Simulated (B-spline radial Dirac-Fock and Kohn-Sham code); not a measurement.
Binding energies of Sg⁴⁺ at several levels of theory

System: seaborgium as Sg⁴⁺ in the configuration 1s2 2s2 2p6 3s2 3p6 3d10 4s2 4p6 4d10 4f14 5s2 5p6 5d10 5f14 6s2 6p6 6d2 (predicted ground configuration).

The density-functional columns are spherical, spin-unpolarised Dirac-Kohn-Sham results without Breit or QED terms: −ε is minus the orbital energy of the initial state and ΔSCF the difference of two total energies. The reference in the last column comes from Dirac-Fock energy differences between relaxed states, corrected for Breit and QED terms. All numbers are from a radial atomic solver, in eV; a selection of levels is shown. For the 1s level of heavy atoms much of the gap between ΔSCF and the reference is the Breit and QED part, -1228.7 eV here; for other levels the error of the functional can be larger.

```csv
level,LDA −ε,LDA ΔSCF,PBE −ε,PBE ΔSCF,Dirac-Fock
1s,165040.7,166035.7,165157.2,166156.9,164785.9
2s,32691.2,32887.5,32712.3,32908.2,32868.4
2p1/2,31769.9,32035.0,31781.5,32046.6,31836.1
2p3/2,23807.6,23989.5,23810.8,23992.4,23967.0
3s,8643.4,8702.4,8649.0,8707.9,8777.8
3p1/2,8200.9,8266.1,8203.6,8268.7,8301.4
3p3/2,6300.4,6352.1,6301.0,6352.6,6409.4
3d3/2,5603.0,5666.2,5602.7,5665.9,5685.2
3d5/2,5256.2,5315.5,5255.9,5315.1,5343.6
4s,2412.1,2437.7,2414.4,2440.0,2494.7
4p1/2,2200.2,2226.3,2201.3,2227.3,2269.1
4p3/2,1670.8,1693.2,1671.5,1693.8,1738.3
4d3/2,1337.8,1360.8,1337.8,1360.7,1388.8
4d5/2,1247.5,1269.7,1247.5,1269.6,1298.2
4f5/2,808.7,832.6,808.1,832.1,837.2
4f7/2,782.8,806.3,782.2,805.7,811.9
5s,615.9,629.5,615.6,629.1,651.4
5p1/2,524.5,537.8,523.8,537.1,553.5
5p3/2,379.3,391.3,379.4,391.5,411.4
5d3/2,245.5,257.1,245.4,257.0,267.4
5d5/2,224.4,235.8,224.4,235.8,246.4
5f5/2,72.22,82.20,71.97,81.95,79.75
5f7/2,68.48,78.32,68.25,78.09,76.13
6s,130.8,139.6,130.4,139.1,143.3
6p1/2,101.0,109.3,100.5,108.8,108.9
6p3/2,75.08,82.43,74.70,82.03,81.75
6d,40.51,46.34,40.08,45.91,44.79
```

Q: Order the estimates of the K (1s) level by their distance from the Dirac-Fock value, nearest first.
A. PBE −ε
B. LDA ΔSCF
C. LDA −ε
D. PBE ΔSCF

A: C (254.8 eV), A (371.3 eV), B (1249.8 eV), D (1371.0 eV).

An eigenvalue near the reference for a deep level is a cancellation of errors: it lacks relaxation, carries self-interaction and omits Breit and QED terms.

Values without a named source are computed, but for edge energies of neutral atoms, which are taken from tables.
